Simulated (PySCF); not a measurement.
Isomers of C7H11N2P.

All values: PBE0/pcSseg-1 (PySCF) at GFN2-xTB geometries, gas phase, one conformer each.

(1) Rank by LUMO energy, highest first.
A. `Cc1cc(N(C)C)pcn1`
B. `[CH3:1][CH2:2][c:3]1[n:4][n:5]([CH:6]2[CH2:7][CH2:8]2)[cH:9][p:10]1` with C1–C2–C3–N4 -167°, N4–N5–C6–C7 -35°
C. `[CH2:1]=[CH:2][c:3]1[p:4][cH:5][n:6][n:7]1[CH:8]([CH3:9])[CH3:10]` with C1–C2–C3–P4 -3°, N6–N7–C8–C9 95°
D. `[CH2:1]=[CH:2][c:3]1[n:4][n:5]([CH:6]([CH3:7])[CH3:8])[cH:9][p:10]1` with C1–C2–C3–N4 180°, N4–N5–C6–C7 118°

(2) Rank by HOMO energy, lowest first.
A. `p1c(cc(nc1)C)N(C)C`
B. `Cc1cpc(N(C)C)cn1`
C. `Cc1cncpc1N(C)C`
D. `[cH:1]1[n:2][n:3]([CH:4]2[CH2:5][CH2:6][CH2:7][CH2:8]2)[cH:9][p:10]1` with N2–N3–C4–C5 -65°, N3–C4–C5–C6 100°, C4–C5–C6–C7 39°, C5–C6–C7–C8 -43°, C6–C7–C8–C4 30°
E. `[CH3:1][CH2:2][c:3]1[n:4][n:5]([CH:6]2[CH2:7][CH2:8]2)[cH:9][p:10]1` with C1–C2–C3–N4 -167°, N4–N5–C6–C7 -35°

Results:

(1) B (-0.33 eV), D (-0.91 eV), A (-1.13 eV), C (-1.46 eV).

(2) D (-6.79 eV), E (-6.51 eV), C (-6.30 eV), A (-6.11 eV), B (-5.78 eV).

All values together:

| SMILES | μ (D) | HOMO (eV) | LUMO (eV) | lowest IAO charge (e) | highest IAO charge (e) | lowest Hirshfeld charge (e) | highest Hirshfeld charge (e) |
| --- | --- | --- | --- | --- | --- | --- | --- |
| CCc1nn(C2CC2)cp1 | 2.44 | -6.51 | -0.33 | -0.420 (C) | +0.195 (P) | -0.121 (C) | +0.061 (H) |
| Cc1cpc(N(C)C)cn1 | 2.79 | -5.78 | -1.45 | -0.434 (C) | +0.284 (P) | -0.154 (N) | +0.059 (P) |
| Cc1cncpc1N(C)C | 3.80 | -6.30 | -1.39 | -0.425 (C) | +0.230 (P) | -0.169 (N) | +0.050 (H) |
| Cc1cc(N(C)C)pcn1 | 4.52 | -6.11 | -1.13 | -0.435 (C) | +0.188 (P) | -0.173 (N) | +0.072 (C) |
| c1nn(C2CCCC2)cp1 | 2.83 | -6.79 | -0.37 | -0.328 (C) | +0.226 (P) | -0.104 (N) | +0.058 (N) |
| C=Cc1nn(C(C)C)cp1 | 3.15 | -6.38 | -0.91 | -0.425 (C) | +0.221 (P) | -0.124 (N) | +0.057 (N) |
| C=Cc1pcnn1C(C)C | 2.90 | -6.37 | -1.46 | -0.425 (C) | +0.211 (P) | -0.124 (C) | +0.057 (N) |

Conformers: `[CH3:1][CH2:2][c:3]1[n:4][n:5]([CH:6]2[CH2:7][CH2:8]2)[cH:9][p:10]1` with C1–C2–C3–N4 -167°, N4–N5–C6–C7 -35°; `[cH:1]1[n:2][n:3]([CH:4]2[CH2:5][CH2:6][CH2:7][CH2:8]2)[cH:9][p:10]1` with N2–N3–C4–C5 -65°, N3–C4–C5–C6 100°, C4–C5–C6–C7 39°, C5–C6–C7–C8 -43°, C6–C7–C8–C4 30°; `[CH2:1]=[CH:2][c:3]1[n:4][n:5]([CH:6]([CH3:7])[CH3:8])[cH:9][p:10]1` with C1–C2–C3–N4 180°, N4–N5–C6–C7 118°; `[CH2:1]=[CH:2][c:3]1[p:4][cH:5][n:6][n:7]1[CH:8]([CH3:9])[CH3:10]` with C1–C2–C3–P4 -3°, N6–N7–C8–C9 95°.

Cost: 7 timed runs behind this (PBE0/pcSseg-1 NMR shielding; inputs of 21 atoms) needed 45 s to 3.4 min of wall time each (median 2.3 min), on one thread of Arm Neoverse V2 (where recorded). Some hosts were shared with other jobs, which can slow a run.
